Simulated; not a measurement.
Cf2+, 96 electrons, occupied as [Rn] 5f9.75 7s0.25 (fractional occupations, a model configuration). All-electron calculation, Dirac Kohn-Sham, PBE, spin-unpolarised, spherical densities, finite nucleus; open shells fill j = l - 1/2 first; Fermi nuclear charge, rms radius 5.84 fm (estimated from 0.836 A^(1/3) + 0.57 fm). Program: a radial shooting solver on a logarithmic mesh with Libxc functionals.

X-ray form factor f0, the Fourier transform of the density (f0(0) = 96):

| sin(theta)/lambda (1/angstrom) | f0 (electrons) |
|---|---|
| 0.05 | 94.990 |
| 0.1 | 92.196 |
| 0.15 | 88.171 |
| 0.2 | 83.512 |
| 0.25 | 78.699 |
| 0.3 | 74.048 |
| 0.4 | 65.800 |
| 0.5 | 59.061 |
| 0.6 | 53.520 |
| 0.8 | 44.855 |
| 1 | 38.355 |
| 1.25 | 32.111 |
| 1.5 | 27.091 |
| 2 | 19.679 |

The run behind this took 0.27 s of wall time on one thread of Arm Neoverse N1. The host was shared with other jobs.
